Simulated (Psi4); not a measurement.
# Nuclear repulsion and electron count by hand

System: C₂H (SMILES [C-]#C), charge -1, singlet, at a GFN2-xTB geometry (a gas-phase anion). Level: TPSS/6-31G** run with Psi4. Sums are taken with unrounded values, so a last digit can differ.

Coordinates (Å):

```
atom        x        y         z
----  -------  -------  --------
C1    0.00000  0.00000  -0.47996
C2    0.00000  0.00000   0.74606
H3    0.00000  0.00000  -1.59657
```

Question: Work out the nuclear repulsion energy and the numbers of alpha and beta electrons.

Answer: In atomic units each pair adds Z_i Z_j / r_ij, with r in bohr (1 bohr = 0.529177 Å).
| pair | r (Å) | r (bohr) | Z_i Z_j | term (Eh) |
|---|---|---|---|---|
| C1-C2 | 1.2260 | 2.3168 | 36 | 15.5383 |
| C1-H3 | 1.1166 | 2.1101 | 6 | 2.8435 |
| C2-H3 | 2.3426 | 4.4269 | 6 | 1.3553 |
The sum is 19.7372 Eh; Psi4 gives 19.7372 Eh. The atomic numbers add up to 13, so at charge -1 there are 14 electrons; multiplicity 1 means 0 unpaired, so 7 alpha and 7 beta.
